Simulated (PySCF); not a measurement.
PySCF input for Al(Me)2(H) anion (C2H7Al), SMILES [CH3][AlH][CH3] (connectivity only; charge and spin as stated), charge -1, multiplicity 2, PBE/def2-TZVPD. Coordinates come from a B3LYP-D3(BJ)/def2-SVPD optimisation. The spin state was assumed, not searched. The isomer is the one that the SMILES or the coordinates give; other isomers of the formula were not compared.

```python
import numpy as np
from pyscf import gto, scf, dft, lo
from pyscf.data import radii
from pyscf.prop.polarizability import uks as pol

mol = gto.M(
    atom='''
    Al   -0.15916584   -0.66230120   -0.00000000
    C     0.04206138    0.49935678   -1.65793850
    H    -0.00513210   -0.07724456   -2.59908980
    H    -0.73235027    1.28538069   -1.72226481
    H     1.02283975    1.01874232   -1.64677240
    C     0.04206138    0.49935677    1.65793851
    H    -0.00513210   -0.07724457    2.59908981
    H     1.02283975    1.01874232    1.64677241
    H    -0.73235028    1.28538068    1.72226483
    H     0.99370458   -1.83612252   -0.00000001
    ''',
    basis='def2-TZVPD',
    charge=-1,
    spin=1,
    max_memory=1600,
    verbose=4,
)
mf = dft.UKS(mol, xc='pbe').density_fit(auxbasis='def2-universal-jkfit')
mf.grids.level = 3
mf.conv_tol = 1e-10
mf.max_cycle = 100
mf.kernel()
fine, coarse = mf.grids, dft.Grids(mol).set(level=1).build(with_non0tab=True)
for _ in range(3):  # follow internal instabilities
    mf.grids = coarse
    mo, _, stable, _ = mf.stability(return_status=True, nroots=4)
    mf.grids = fine
    if stable:
        break
    mf.kernel(mf.make_rdm1(mo, mf.mo_occ))
mf.analyze()

# [left out here: the lines that compute and print the populations, bond orders and multipoles]
```

Log of the run:

```
[...]
spin_pop of  6 H 2py      -0.00002
spin_pop of  6 H 2pz       0.00000
spin_pop of  6 H 3px       0.00000
spin_pop of  6 H 3py       0.00001
spin_pop of  6 H 3pz       0.00007
spin_pop of  7 H 1s        0.02260
spin_pop of  7 H 2s        0.00361
spin_pop of  7 H 3s        0.00025
spin_pop of  7 H 2px       0.00005
spin_pop of  7 H 2py       0.00006
spin_pop of  7 H 2pz       0.00002
spin_pop of  7 H 3px       0.00040
spin_pop of  7 H 3py       0.00005
spin_pop of  7 H 3pz       0.00009
spin_pop of  8 H 1s       -0.00077
spin_pop of  8 H 2s        0.00055
spin_pop of  8 H 3s        0.00002
spin_pop of  8 H 2px      -0.00000
spin_pop of  8 H 2py       0.00000
spin_pop of  8 H 2pz      -0.00003
spin_pop of  8 H 3px      -0.00000
spin_pop of  8 H 3py       0.00004
spin_pop of  8 H 3pz       0.00001
spin_pop of  9 H 1s        0.01592
spin_pop of  9 H 2s        0.00018
spin_pop of  9 H 3s        0.00001
spin_pop of  9 H 2px       0.00006
spin_pop of  9 H 2py       0.00027
spin_pop of  9 H 2pz       0.00002
spin_pop of  9 H 3px       0.00031
spin_pop of  9 H 3py       0.00047
spin_pop of  9 H 3pz       0.00003
 [note: PySCF takes these on meta-Lowdin orbitals]
 ** Mulliken Spin Density (per atom)  **
spin density of  0 Al =      0.88702
spin density of  1 C =      0.02023
spin density of  2 H =      0.00069
spin density of  3 H =     -0.00018
spin density of  4 H =      0.02712
spin density of  5 C =      0.02023
spin density of  6 H =      0.00069
spin density of  7 H =      0.02712
spin density of  8 H =     -0.00018
spin density of  9 H =      0.01725
 ** Mulliken pop alpha/beta on meta-lowdin orthogonal AOs **
 ** Mulliken pop       alpha | beta **
pop of  0 Al 1s        0.99999 | 0.99999
pop of  0 Al 2s        0.99979 | 0.99973
pop of  0 Al 3s        0.61340 | 0.44829
pop of  0 Al 4s        0.01750 | 0.00085
pop of  0 Al 5s        0.00594 | 0.00024
pop of  0 Al 6s        0.02838 | 0.00101
pop of  0 Al 2px       0.99986 | 0.99984
pop of  0 Al 2py       0.99986 | 0.99986
pop of  0 Al 2pz       0.99986 | 0.99987
pop of  0 Al 3px       0.62495 | 0.10396
pop of  0 Al 3py       0.35315 | 0.25457
pop of  0 Al 3pz       0.24782 | 0.23841
pop of  0 Al 4px       0.01530 | 0.00042
pop of  0 Al 4py       0.00329 | 0.00101
pop of  0 Al 4pz       0.00208 | 0.00223
pop of  0 Al 5px       0.00602 | 0.00007
pop of  0 Al 5py       0.00104 | 0.00005
pop of  0 Al 5pz       0.00008 | 0.00008
pop of  0 Al 6px       0.00036 | 0.00008
pop of  0 Al 6py       0.00018 | 0.00016
pop of  0 Al 6pz       0.00013 | 0.00015
pop of  0 Al 3dxy      0.00888 | 0.00221
pop of  0 Al 3dyz      0.00193 | 0.00215
pop of  0 Al 3dz^2     0.00459 | 0.00151
pop of  0 Al 3dxz      0.00016 | 0.00025
pop of  0 Al 3dx2-y2    0.00326 | 0.00051
pop of  0 Al 4dxy      0.00093 | 0.00026
pop of  0 Al 4dyz      0.00007 | 0.00007
pop of  0 Al 4dz^2     0.00033 | 0.00027
pop of  0 Al 4dxz      0.00014 | 0.00014
pop of  0 Al 4dx2-y2    0.00011 | 0.00005
pop of  0 Al 5dxy      0.00512 | 0.00010
pop of  0 Al 5dyz      0.00030 | 0.00031
pop of  0 Al 5dz^2     0.00060 | 0.00018
pop of  0 Al 5dxz      0.00006 | 0.00006
pop of  0 Al 5dx2-y2    0.00049 | 0.00004
pop of  0 Al 4f-3      0.00008 | 0.00007
pop of  0 Al 4f-2      0.00002 | 0.00006
pop of  0 Al 4f-1      0.00015 | 0.00010
pop of  0 Al 4f+0      0.00000 | 0.00001
pop of  0 Al 4f+1      0.00010 | 0.00011
pop of  0 Al 4f+2      0.00008 | 0.00005
pop of  0 Al 4f+3      0.00005 | 0.00005
pop of  1 C 1s        0.99993 | 0.99992
pop of  1 C 2s        0.56172 | 0.55496
pop of  1 C 3s        0.00122 | 0.00061
pop of  1 C 4s        0.00474 | 0.00228
pop of  1 C 5s        0.00425 | 0.00080
pop of  1 C 6s        0.00254 | 0.00016
pop of  1 C 2px       0.54551 | 0.54551
pop of  1 C 2py       0.58549 | 0.58401
pop of  1 C 2pz       0.62284 | 0.62175
pop of  1 C 3px       0.00051 | 0.00022
pop of  1 C 3py       0.00068 | 0.00064
pop of  1 C 3pz       0.00099 | 0.00104
pop of  1 C 4px       0.00028 | 0.00015
pop of  1 C 4py       0.00020 | 0.00014
pop of  1 C 4pz       0.00009 | 0.00007
pop of  1 C 3dxy      0.00033 | 0.00033
pop of  1 C 3dyz      0.00014 | 0.00012
pop of  1 C 3dz^2     0.00028 | 0.00027
pop of  1 C 3dxz      0.00007 | 0.00004
pop of  1 C 3dx2-y2    0.00006 | 0.00006
pop of  1 C 4dxy      0.00015 | 0.00015
pop of  1 C 4dyz      0.00017 | 0.00017
pop of  1 C 4dz^2     0.00013 | 0.00013
pop of  1 C 4dxz      0.00028 | 0.00006
pop of  1 C 4dx2-y2    0.00011 | 0.00007
pop of  1 C 5dxy      0.00053 | 0.00005
pop of  1 C 5dyz      0.00016 | 0.00020
pop of  1 C 5dz^2     0.00030 | 0.00007
pop of  1 C 5dxz      0.00010 | 0.00006
pop of  1 C 5dx2-y2    0.00028 | 0.00006
pop of  1 C 4f-3      0.00035 | 0.00027
pop of  1 C 4f-2      0.00003 | 0.00000
pop of  1 C 4f-1      0.00053 | 0.00047
pop of  1 C 4f+0      0.00001 | 0.00000
pop of  1 C 4f+1      0.00009 | 0.00001
pop of  1 C 4f+2      0.00001 | 0.00001
pop of  1 C 4f+3      0.00008 | 0.00007
pop of  2 H 1s        0.45043 | 0.45063
pop of  2 H 2s        0.00227 | 0.00147
pop of  2 H 3s        0.00094 | 0.00090
pop of  2 H 2px       0.00004 | 0.00004
pop of  2 H 2py       0.00030 | 0.00033
pop of  2 H 2pz       0.00050 | 0.00050
pop of  2 H 3px       0.00004 | 0.00003
pop of  2 H 3py       0.00013 | 0.00012
pop of  2 H 3pz       0.00043 | 0.00037
pop of  3 H 1s        0.45176 | 0.45253
pop of  3 H 2s        0.00216 | 0.00160
pop of  3 H 3s        0.00093 | 0.00090
pop of  3 H 2px       0.00011 | 0.00012
pop of  3 H 2py       0.00027 | 0.00027
pop of  3 H 2pz       0.00043 | 0.00046
pop of  3 H 3px       0.00009 | 0.00009
pop of  3 H 3py       0.00024 | 0.00020
pop of  3 H 3pz       0.00024 | 0.00023
pop of  4 H 1s        0.46705 | 0.44445
pop of  4 H 2s        0.00491 | 0.00130
pop of  4 H 3s        0.00112 | 0.00087
pop of  4 H 2px       0.00018 | 0.00013
pop of  4 H 2py       0.00031 | 0.00026
pop of  4 H 2pz       0.00048 | 0.00046
pop of  4 H 3px       0.00049 | 0.00010
pop of  4 H 3py       0.00022 | 0.00017
pop of  4 H 3pz       0.00033 | 0.00024
pop of  5 C 1s        0.99993 | 0.99992
pop of  5 C 2s        0.56172 | 0.55496
pop of  5 C 3s        0.00122 | 0.00061
pop of  5 C 4s        0.00474 | 0.00228
pop of  5 C 5s        0.00425 | 0.00080
pop of  5 C 6s        0.00254 | 0.00016
pop of  5 C 2px       0.54551 | 0.54551
pop of  5 C 2py       0.58549 | 0.58401
pop of  5 C 2pz       0.62284 | 0.62175
pop of  5 C 3px       0.00051 | 0.00022
pop of  5 C 3py       0.00068 | 0.00064
pop of  5 C 3pz       0.00099 | 0.00104
pop of  5 C 4px       0.00028 | 0.00015
pop of  5 C 4py       0.00020 | 0.00014
pop of  5 C 4pz       0.00009 | 0.00007
pop of  5 C 3dxy      0.00033 | 0.00033
pop of  5 C 3dyz      0.00014 | 0.00012
pop of  5 C 3dz^2     0.00028 | 0.00027
pop of  5 C 3dxz      0.00007 | 0.00004
pop of  5 C 3dx2-y2    0.00006 | 0.00006
pop of  5 C 4dxy      0.00015 | 0.00015
pop of  5 C 4dyz      0.00017 | 0.00017
pop of  5 C 4dz^2     0.00013 | 0.00013
pop of  5 C 4dxz      0.00028 | 0.00006
pop of  5 C 4dx2-y2    0.00011 | 0.00007
pop of  5 C 5dxy      0.00053 | 0.00005
pop of  5 C 5dyz      0.00016 | 0.00020
pop of  5 C 5dz^2     0.00030 | 0.00007
pop of  5 C 5dxz      0.00010 | 0.00006
pop of  5 C 5dx2-y2    0.00028 | 0.00006
pop of  5 C 4f-3      0.00035 | 0.00027
pop of  5 C 4f-2      0.00003 | 0.00000
pop of  5 C 4f-1      0.00053 | 0.00047
pop of  5 C 4f+0      0.00001 | 0.00000
pop of  5 C 4f+1      0.00009 | 0.00001
pop of  5 C 4f+2      0.00001 | 0.00001
pop of  5 C 4f+3      0.00008 | 0.00007
pop of  6 H 1s        0.45043 | 0.45063
pop of  6 H 2s        0.00227 | 0.00147
pop of  6 H 3s        0.00094 | 0.00090
pop of  6 H 2px       0.00004 | 0.00004
pop of  6 H 2py       0.00030 | 0.00033
pop of  6 H 2pz       0.00050 | 0.00050
pop of  6 H 3px       0.00004 | 0.00003
pop of  6 H 3py       0.00013 | 0.00012
pop of  6 H 3pz       0.00043 | 0.00037
pop of  7 H 1s        0.46705 | 0.44445
pop of  7 H 2s        0.00491 | 0.00130
pop of  7 H 3s        0.00112 | 0.00087
pop of  7 H 2px       0.00018 | 0.00013
pop of  7 H 2py       0.00031 | 0.00026
pop of  7 H 2pz       0.00048 | 0.00046
pop of  7 H 3px       0.00049 | 0.00010
pop of  7 H 3py       0.00022 | 0.00017
pop of  7 H 3pz       0.00033 | 0.00024
pop of  8 H 1s        0.45176 | 0.45253
pop of  8 H 2s        0.00216 | 0.00160
pop of  8 H 3s        0.00093 | 0.00090
pop of  8 H 2px       0.00011 | 0.00012
pop of  8 H 2py       0.00027 | 0.00027
pop of  8 H 2pz       0.00043 | 0.00046
pop of  8 H 3px       0.00009 | 0.00009
pop of  8 H 3py       0.00024 | 0.00020
pop of  8 H 3pz       0.00024 | 0.00023
pop of  9 H 1s        0.60669 | 0.59077
pop of  9 H 2s        0.00074 | 0.00056
pop of  9 H 3s        0.00050 | 0.00049
pop of  9 H 2px       0.00016 | 0.00011
pop of  9 H 2py       0.00030 | 0.00004
pop of  9 H 2pz       0.00005 | 0.00004
pop of  9 H 3px       0.00093 | 0.00062
pop of  9 H 3py       0.00103 | 0.00056
pop of  9 H 3pz       0.00012 | 0.00009
In total            17.00000 | 16.00000
 [note: PySCF takes these on meta-Lowdin orbitals]
 ** Mulliken atomic charges   ( Nelec_alpha | Nelec_beta ) **
charge of  0Al =     -0.00583  (     6.94643      6.05941 )
charge of  1C =     -0.65007  (     3.33515      3.31492 )
charge of  2H =      0.09053  (     0.45508      0.45439 )
charge of  3H =      0.08740  (     0.45621      0.45639 )
charge of  4H =      0.07696  (     0.47508      0.44796 )
charge of  5C =     -0.65007  (     3.33515      3.31492 )
charge of  6H =      0.09053  (     0.45508      0.45439 )
charge of  7H =      0.07696  (     0.47508      0.44796 )
charge of  8H =      0.08740  (     0.45621      0.45639 )
charge of  9H =     -0.20380  (     0.61053      0.59327 )

WARN: System has nonzero charge -1; the dipole moment is origin-dependent.
Location of origin: [0. 0. 0.]

Dipole moment(X, Y, Z, Debye):  1.34858,  3.27329, -0.00000
Mulliken charges [-0.5325 -0.6738  0.1609  0.2097  0.1271 -0.6738  0.1609  0.1271  0.2097
 -0.1155] spin [ 0.933  -0.0062  0.0054 -0.0358  0.0405 -0.0062  0.0054  0.0405 -0.0358
  0.0591]
lowdin charges [ 0.0741 -0.3312 -0.0456 -0.0406 -0.0345 -0.3312 -0.0456 -0.0345 -0.0406
 -0.1702] spin [0.6864 0.0913 0.0061 0.007  0.015  0.0913 0.0061 0.015  0.007  0.0747]
meta_lowdin charges [-0.0058 -0.6501  0.0905  0.0874  0.077  -0.6501  0.0905  0.077   0.0874
 -0.2038] spin [ 8.87e-01  2.02e-02  7.00e-04 -2.00e-04  2.71e-02  2.02e-02  7.00e-04
  2.71e-02 -2.00e-04  1.73e-02]
bond order Al1-C2: Mayer 0.813, Wiberg (Lowdin) 1.040
bond order Al1-H3: Mayer 0.090, Wiberg (Lowdin) 0.163
bond order C2-H3: Mayer 1.029, Wiberg (Lowdin) 1.023
bond order Al1-H4: Mayer -0.008, Wiberg (Lowdin) 0.163
bond order C2-H4: Mayer 1.012, Wiberg (Lowdin) 1.019
bond order H3-H4: Mayer 0.037, Wiberg (Lowdin) 0.150
bond order Al1-H5: Mayer 0.142, Wiberg (Lowdin) 0.164
bond order C2-H5: Mayer 0.951, Wiberg (Lowdin) 1.008
bond order H3-H5: Mayer 0.047, Wiberg (Lowdin) 0.147
bond order H4-H5: Mayer 0.031, Wiberg (Lowdin) 0.146
bond order Al1-C6: Mayer 0.813, Wiberg (Lowdin) 1.040
bond order C2-C6: Mayer 0.104, Wiberg (Lowdin) 0.182
bond order Al1-H7: Mayer 0.090, Wiberg (Lowdin) 0.163
bond order C6-H7: Mayer 1.029, Wiberg (Lowdin) 1.023
bond order Al1-H8: Mayer 0.142, Wiberg (Lowdin) 0.164
bond order C6-H8: Mayer 0.951, Wiberg (Lowdin) 1.008
bond order H7-H8: Mayer 0.047, Wiberg (Lowdin) 0.147
bond order Al1-H9: Mayer -0.008, Wiberg (Lowdin) 0.163
bond order C6-H9: Mayer 1.012, Wiberg (Lowdin) 1.019
bond order H7-H9: Mayer 0.037, Wiberg (Lowdin) 0.150
bond order H8-H9: Mayer 0.031, Wiberg (Lowdin) 0.146
bond order Al1-H10: Mayer 1.067, Wiberg (Lowdin) 0.930
bond order C2-H10: Mayer 0.038, Wiberg (Lowdin) 0.154
bond order C6-H10: Mayer 0.038, Wiberg (Lowdin) 0.154
dipole / D [1.3486 3.2733 0.    ] traceless quadrupole (Buckingham) / D A [[ 3.1329 -3.2549 -0.    ]
 [-3.2549 -2.407  -0.    ]
 [-0.     -0.     -0.7258]]
ESP charges [-0.8838  0.4728 -0.1847 -0.1746 -0.1153  0.4728 -0.1847 -0.1153 -0.1746
 -0.1125]
Isotropic polarizability 140.232987921
Polarizability anisotropy 29.2602164041
 [note: PySCF forms this from the diagonal elements only; the tensor here has xy = 19.64 bohr³, so the true anisotropy is larger]
```

The calculation finished and met its thresholds. The highest occupied α orbital lies at +0.060 hartree: with PBE the extra electron is not bound and is held by the finite basis, so the polarizability (in bohr³), multipoles and populations depend on how diffuse the basis is.
